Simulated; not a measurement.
Dipole-allowed excitations along the series with 80 electrons in [Hg]. Calculated with a radial shooting solver on a logarithmic mesh with Libxc functionals: scalar-relativistic Kohn-Sham, LB94 model potential, spin-unpolarised, spherical densities, finite nucleus; Fermi nuclear charge, rms radius of each element as measured or else 0.836 A^(1/3) + 0.57 fm. Time-dependent linear response with the Hartree and adiabatic LDA kernel, continuum included through the Sternheimer equations, no spin-orbit coupling, so fine structure and intercombination lines are absent. Lines are the poles of the dipole polarisability below minus the highest occupied eigenvalue, found on a grid refined at the orbital gaps; the lowest seven at most are given, and weak or close lines can be missed. The first line takes the name of the lowest orbital gap if no other gap lies below it; otherwise a line is named after a gap within 0.6 % of it, if that gap stands alone.

species  -e(HOMO) (eV)  lowest orbital gap (eV)  first line (eV)     f  strongest line (eV)  its f  static alpha (bohr^3)
Es19+           411.54             6s-6p 57.367   61.801 (6s-6p)  2.00  174.03 (unassigned)   6.54                 0.7293
Fm20+           443.28             6s-6p 61.246   65.808 (6s-6p)  2.02  181.53 (unassigned)   8.57                 0.6579
Md21+           476.11             6s-6p 65.313   69.997 (6s-6p)  2.03  188.69 (unassigned)   9.45                 0.5951

Timing: 3 timed runs behind this took 5 to 7.8 s of wall time each, on one thread (processor not recorded).
